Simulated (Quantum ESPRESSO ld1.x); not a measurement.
Results of a calculation; reference values are marked as such.
Task: These are the eigenvalues of the occupied orbitals of an atom or ion with whole-number occupations (eV). Code: ld1.x of Quantum ESPRESSO 7.5. Model: Dirac Kohn-Sham, Slater X-alpha with alpha = 1, spin-unpolarised, spherical densities, point nucleus.

| orbital | eigenvalue |
|---|---|
| 1s1/2 | -132512 |
| 2s1/2 | -25349.8 |
| 2p1/2 | -24509.8 |
| 2p3/2 | -19460.5 |
| 3s1/2 | -6537.84 |
| 3p1/2 | -6151.81 |
| 3p3/2 | -4968.40 |
| 3d3/2 | -4366.82 |
| 3d5/2 | -4133.61 |
| 4s1/2 | -1733.57 |
| 4p1/2 | -1555.53 |
| 4p3/2 | -1236.93 |
| 4d3/2 | -956.507 |
| 4d5/2 | -898.737 |
| 4f5/2 | -527.946 |
| 4f7/2 | -512.049 |
| 5s1/2 | -402.721 |
| 5p1/2 | -330.237 |
| 5p3/2 | -249.357 |
| 5d3/2 | -143.289 |
| 5d5/2 | -131.150 |
| 6s1/2 | -65.7355 |
| 6p1/2 | -44.1529 |
| 6p3/2 | -31.1710 |
| 5f5/2 | -16.3714 |
| 5f7/2 | -14.7223 |
| 7s1/2 | -10.5160 |

Which element is it, and in what charge state? The configuration may be excited. Open shells, if any, are shared by 2j + 1.

Result: Z = 97, berkelium, charge +1: Bk+ in [Rn] 5f9 7s1. The list shows which subshells hold electrons but not how many an open one holds; the 1s level, -4869.7 hartree, gives Z - s = 98.7 by -(Z - s)^2/2, which with screening and relativity narrows Z to a few neighbours, and the depths of the outer levels then fix element, charge and occupations together.

The calculation behind this took 0.86 s of wall time on one thread (processor not recorded).
